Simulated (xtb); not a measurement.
Species: HFSSi, SMILES `F[Si]S` (charge 0, multiplicity 3).

Question: Give a relaxed geometry from GFN2-xTB run with xtb.

Answer: This is not unique; one that fits is the end point of this relaxation (other conformers can exist; outside a Z-matrix the atoms follow the SMILES, hydrogens last).
Z-matrix (Å, degrees):
```
Si
F 1 1.6454
S 1 2.1745 2 111.16
H 3 1.3380 1 98.75 2 -89.22
```
